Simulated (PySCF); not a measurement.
**Tm(OCH3)2 at several levels of theory**

Computed with PySCF 2.14.0 (density fitting, no spin-orbit coupling) at the geometry relaxed with PBE0:

```xyz
11
Tm(OCH3)2 (singlet in the valence; each metal's 4f electrons, 13 of them, lie in its core potential, out of spins and levels)
Tm    0.0000    0.0000    0.0246
O     2.0511    0.0000    0.5988
C     3.3316    0.0000    1.0872
H     4.1015    0.0000    0.2835
H     3.5560    0.8873    1.7201
H     3.5560   -0.8873    1.7201
O    -2.0511    0.0000    0.5988
C    -3.3316    0.0000    1.0872
H    -4.1015    0.0000    0.2835
H    -3.5560   -0.8873    1.7201
H    -3.5560    0.8873    1.7201
```

```tsv
level	basis	state	HOMO (eV)	gap (eV)	charge on Tm1 (e)	population of f-type functions on Tm1 (polarisation alone where 4f lies in the core)	dipole about the centre of mass (D)	largest force component (eV/Å)
PBE0	Tm lcecp-0-SVP with ECP59, O def2-SVP, C def2-SVP, H def2-SVP	singlet	–	–	0.95	0.03	3.08	0.01
TPSS	the same	singlet	–	–	0.87	0.03	3.00	0.50
PBE0	Tm lcecp-0-TZVP with ECP59, O def2-TZVP, C def2-TZVP, H def2-TZVP	singlet	–	–	1.26	0.04	3.20	0.55
```

In the lcecp rows the 4f levels are missing from HOMO and gap, and the state counts the valence alone.

Charges are Mulliken's, which hang on the basis. The relaxation used the grid (50, 194), these runs (75, 302) or, all-electron (x2c bases, spin-free X2C Hamiltonian), (99, 590).

What does r2SCAN with Tm lcecp-0-SVP with ECP59, O def2-SVP, C def2-SVP, H def2-SVP give here?

state singlet, charge on Tm1 (e) 0.93, population of f-type functions on Tm1 (polarisation alone where 4f lies in the core) 0.03, dipole about the centre of mass (D) 3.09, largest force component (eV/Å) 0.20. Time: 24 s on 2 threads of Arm Neoverse V1, on a shared host, from an already converged density.

No frequency check is given that shows the relaxed geometry to be a minimum. An lcecp potential fixes the number of 4f electrons, so in runs with it no electron can move into or out of that shell.
